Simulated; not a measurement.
# Strength of the Te–H bond: C2H6Te → C2H5Te + H

Species: C2H6Te `CC[TeH]`, singlet; C2H5Te `CC[Te]`, doublet; H atom, doublet. 

Shapes, held fixed at every level: PBE0-D4/def2-TZVP. Flexible molecules stand in one conformer, not always the lowest. Programs: an electronic-structure code. The zero-point and thermal change to 298 K, harmonic and unscaled (PBE0-D4/def2-TZVP), is -15.5 kJ/mol.

Estimate ΔH(298 K) of this reaction.

The highest level, CCSD(T)/def2-TZVPP, gives ΔH(298 K) = +288.9 kJ/mol; the levels span +190.0 to +289.2. The column of differences is taken from that level and isn't an error. Hartree–Fock misses the correlation of the pair that is broken and comes out low. No measured value is set beside it here. Open shells run unrestricted unless RO is named. For atoms past krypton def2 sets carry core potentials with scalar relativity. Correlated rows may include outer-core shells of Te, which these sets cover unevenly. Core time is wall time times threads, on shared x86 and Arm servers, and rough.

| level | kind | ΔH(298 K) (kJ/mol) | less CCSD(T)/def2-TZVPP | core time (sum over the molecules) |
| --- | --- | --- | --- | --- |
| HF/def2-TZVPP | Hartree–Fock | +190.0 | -98.9 | – |
| BHLYP-D4/def2-TZVPP | global hybrid | +281.1 | -7.8 | 51 s |
| r2SCAN0-D4/def2-TZVPP | global hybrid | +280.1 | -8.8 | 97 s |
| wB97M-V/def2-TZVPP | range-separated hybrid | +285.3 | -3.6 | 3 min |
| wB97X-V/def2-TZVPP | range-separated hybrid | +289.2 | +0.3 | 2.2 min |
| B2PLYP/def2-TZVPP | double hybrid | +284.7 | -4.2 | 71 s |
| MP2/def2-TZVPP | perturbation theory | +280.7 | -8.2 | – |
| CCSD(T)/def2-TZVPP | coupled cluster or CI | +288.9 | 0.0 | 18 min |

Timing: 20 timed runs behind this (inputs of 8 to 11 atoms) took 3.1 s to 7 min of wall time each (median 12 s), on 2 to 4 threads of Intel Xeon Platinum 8488C (where recorded). For example: BHLYP-D4/def2-TZVPP single point (3 runs), 3.1 to 11 s each; CCSD(T)/def2-TZVPP single point (3 runs), 1.9 to 7 min each. The times give a sense of scale, and aren't a controlled comparison. Some hosts were shared with other jobs. The program was a development build.
